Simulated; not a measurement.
`C[SiH](N)[GaH2]` → `[NH2][GaH2]` + `C[SiH]`  (silylene formation by 1,1-elimination)

Program: an electronic-structure code. Geometries: PBE0-D4/def2-TZVP. ΔE: electronic, gas phase. CCSD(T)/CBS adds triple-zeta CCSD(T) − MP2 to the extrapolated MP2 energy (def2 sets, frozen cores). This one scheme is used for every species. For Ga outer-core shells are correlated without core-valence functions, which leaves a few kJ/mol of doubt a bond. Scalar relativity is left out up to krypton. One conformer a species, not always the lowest.

`C[SiH](N)[GaH2]`:

```xyz
12

C    -0.371    1.524    0.760
Si    0.450    0.111   -0.156
N    -0.148    0.089   -1.780
Ga    0.032   -2.063    0.808
H    -0.001    1.582    1.787
H    -0.150    2.478    0.272
H    -1.456    1.402    0.789
H     1.932    0.358   -0.054
H    -0.041   -0.748   -2.331
H    -0.051    0.907   -2.362
H    -0.050   -2.296    2.366
H    -0.147   -3.344   -0.099
```

`[NH2][GaH2]`:

Z-matrix (Å, degrees):
```
N
Ga 1 1.813
H 1 1.006 2 124.1
H 1 1.006 2 124.0 3 -180.0
H 2 1.561 1 116.7 3 -180.0
H 2 1.561 1 116.7 3 0.0
```

`C[SiH]`:

Cartesian coordinates in Å:
```
C 0.517 -0.076 -0.083
Si -0.874 1.005 0.609
H 0.477 -1.070 0.379
H 1.513 0.344 0.060
H 0.351 -0.244 -1.155
H -1.985 0.040 0.189
```

| species | CCSD(T)/CBS(def2) energy (Eh) |
| --- | --- |
| `C[SiH](N)[GaH2]` | -2310.60928 |
| `[NH2][GaH2]` | -1981.05479 |
| `C[SiH]` | -329.46712 |

(1) Work out ΔE.

Largest T1 diagnostic among the species: 0.014.

Results:

(1) ΔE = (-1981.05479) + (-329.46712) − (-2310.60928) = 0.08737 Eh = +229.4 kJ/mol.

In def2-TZVPP, CCSD(T) changes the Hartree–Fock value by +8.3 kJ/mol (the triples alone add +2.1 kJ/mol) and MP2 changes it by +22.4 kJ/mol. From BLYP to BHLYP (50 % exact exchange), in def2-TZVPP and without D4, ΔE moves by +29.3 kJ/mol. The D4 term adds +16.0 kJ/mol with B3LYP and +9.0 kJ/mol with PBE0; it sums over pairs of atoms, weighted by their polarisabilities, and B3LYP, whose exchange is more repulsive, gets the larger term.

B3LYP here is the variant with VWN-RPA as its local correlation; programs differ in this.

Wall-clock times of runs on species here (6 to 12 atoms): PBE0-D4/def2-TZVPP single point (3 runs), 0.45 to 4.2 s each; CCSD(T)/def2-TZVPP single point (3 runs), 2.7 s to 3.9 min each; PBE0-D4/def2-TZVP relaxation (3 runs), 2.3 to 64 s each; PBE0-D4/def2-TZVP vibrational analysis (3 runs), 11 s to 2.8 min each. They ran on 2 to 4 threads of AMD EPYC 9R45 or Arm Neoverse V1 (where recorded). Some hosts were shared, so the times are rough. The program was a development build.
